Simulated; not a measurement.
VC₆⁺, relaxed as a singlet with RKS PBE-D4/def2-SVP, starting from the GFN1-xTB geometry. Force threshold 0.02 eV/Å.

The structure comes from a short search, and lower isomers may exist.

Start:

```tsv
atom	x (Å)	y (Å)	z (Å)
V1	2.942	0.794	0.177
C2	-1.656	-0.447	-0.100
C3	-1.479	0.708	0.521
C4	-0.193	0.937	0.534
C5	0.877	0.236	0.053
C6	-0.856	-1.338	-0.662
C7	0.365	-0.891	-0.524
```

```
step  energy (eV)  largest force component (eV/Å)  SCF passes
   1  -31867.8083                           2.093         138
   2  -31868.1060                           0.936         155
   3  -31868.2133                           1.760          59
   4  -31868.2387                           1.008          54
   5  -31868.2869                           0.561          49
   6  -31868.3560                           0.919          70
   7  -31868.7155                           2.248          69
   8  -31869.3426                           2.783          56
   9  -31869.9527                           2.835          48
  10  -31870.3783                           1.208          43
  11  -31870.4282                           1.630          39
  12  -31871.0506                           1.800          39
  13  -31871.5140                           2.579          31
  14  -31871.5872                           1.563          32
  15  -31871.7193                           0.473          33
  16  -31871.7203                           0.337          26
  17  -31871.7370                           0.026          25
  18  -31871.7371                           0.009          28
```

Force components are those of the run's own axes.

End:

```xyz
7

V     1.749    1.172    0.489
C    -1.580   -0.343   -0.052
C    -1.220    0.760    0.522
C    -0.024    1.307    0.718
C     1.404   -0.384   -0.331
C    -0.809   -1.258   -0.619
C     0.481   -1.254   -0.728
```

Bonds lost: C4–C5 (atoms count from 1). Bonds formed: V1–C4 (atoms count from 1). The end is the same structure that another start reached, the lowest one found.

No frequencies were taken in this run, so the end may be a saddle point.

It took 31 s on 4 threads of Arm Neoverse V2 on a shared host.
